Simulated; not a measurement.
Trend from Hf to Rn: ionisation energy by Delta-SCF between NIST ground configurations, and size. Method: Dirac Kohn-Sham, PBE, spin-unpolarised, spherical densities, finite nucleus; open shells are shared between the two j in proportion to 2j + 1; Fermi nuclear charge, rms radius of each element as measured or else 0.836 A^(1/3) + 0.57 fm; computed with a radial shooting solver on a logarithmic mesh with Libxc functionals.

\begin{tabular}{lrrrrrrr}
species & configuration & IE (eV) & NIST (eV) & kind & outermost & <r> outermost (bohr) & r at 0.001 e/bohr^3 (bohr) \\ \hline
Hf & [Xe] 4f14 5d2 6s2 & 6.502 & 6.825 & exp. & 6s1/2 & 3.45 & 4.99 \\
Ta & [Xe] 4f14 5d3 6s2 & 8.469 & 7.550 & exp. & 6s1/2 & 3.30 & 4.89 \\
W & [Xe] 4f14 5d4 6s2 & 8.886 & 7.864 & exp. & 6s1/2 & 3.18 & 4.79 \\
Re & [Xe] 4f14 5d5 6s2 & 9.251 & 7.834 & exp. & 6s1/2 & 3.07 & 4.70 \\
Os & [Xe] 4f14 5d6 6s2 & 9.581 & 8.438 & exp. & 6s1/2 & 2.98 & 4.61 \\
Ir & [Xe] 4f14 5d7 6s2 & 9.884 & 8.967 & exp. & 6s1/2 & 2.90 & 4.53 \\
Pt & [Xe] 4f14 5d9 6s1 & 9.204 & 8.959 & exp. & 6s1/2 & 2.93 & 4.36 \\
Au & [Xe] 4f14 5d10 6s1 & 9.420 & 9.226 & exp. & 6s1/2 & 2.87 & 4.28 \\
Hg & [Hg] & 10.694 & 10.438 & exp. & 6s1/2 & 2.70 & 4.31 \\
Tl & [Hg] 6p1 & 5.275 & 6.108 & exp. & 6p3/2 & 4.05 & 4.58 \\
Pb & [Hg] 6p2 & 6.700 & 7.417 & exp. & 6p3/2 & 3.54 & 4.75 \\
Bi & [Hg] 6p3 & 8.062 & 7.286 & exp. & 6p3/2 & 3.20 & 4.78 \\
Po & [Hg] 6p4 & 9.389 & 8.418 & exp. & 6p3/2 & 2.95 & 4.74 \\
At & [Hg] 6p5 & 10.700 & 9.318 & exp. & 6p3/2 & 2.76 & 4.67 \\
Rn & [Rn] & 12.009 & 10.749 & exp. & 6p3/2 & 2.60 & 4.58 \\
\end{tabular}

Reference values: NIST Atomic Spectra Database (exp. = measured, semi-emp. = semi-empirical, theory = theoretical value adopted there). Spin polarisation and multiplet splitting are left out, so open shells lie too high by an amount that depends on their filling. Sharing an open shell by 2j + 1 raises it above the true ground level by a part of the spin-orbit splitting, which enters the differences from NIST.

Beside tabulated values, note that spin-unpolarised runs miss the spin-polarisation part of the exchange energy of open shells.

Cost: 30 timed runs behind this took 0.15 to 0.2 s of wall time each (median 0.17 s), on one thread (processor not recorded).
